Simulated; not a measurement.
The numbers below are computed, except where a source is named.
Species: Rf2+. Configuration: [Rn] 5f14 7s2. Code: a radial shooting solver on a logarithmic mesh with Libxc functionals. Model: scalar-relativistic Kohn-Sham, PBE, spin-unpolarised, spherical densities, finite nucleus; Fermi nuclear charge, rms radius 5.95 fm (estimated from 0.836 A^(1/3) + 0.57 fm).

Radial electron density D(r) = 4 pi r^2 rho(r):

r (bohr),D(r) (e/bohr)
0.0006636,27.10
0.0009139,39.30
0.001259,55.68
0.001747,77.13
0.002406,101.8
0.003313,127.3
0.004563,148.2
0.006284,157.6
0.008654,151.7
0.01192,138.2
0.01641,138.7
0.02278,171.2
0.03137,208.8
0.04321,200.5
0.0595,168.9
0.08194,192.3
0.1128,202.2
0.1554,144.1
0.214,152.9
0.2971,131.9
0.4091,65.09
0.5634,59.62
0.7759,43.72
1.068,23.66
1.471,10.81
2.026,3.534
2.791,1.274
3.874,0.3763
5.335,0.04236
7.346,0.001066

D(r) has 5 maxima, at r = 0.00649, 0.0351, 0.101, 0.239, 0.550 bohr, and minima at 0.0141, 0.0624, 0.174, 0.476 bohr, inside which lie 1.81, 10.69, 30.35, 63.16 electrons.

Cost: the calculation behind this needed 0.14 s of wall time on one thread (processor not recorded).
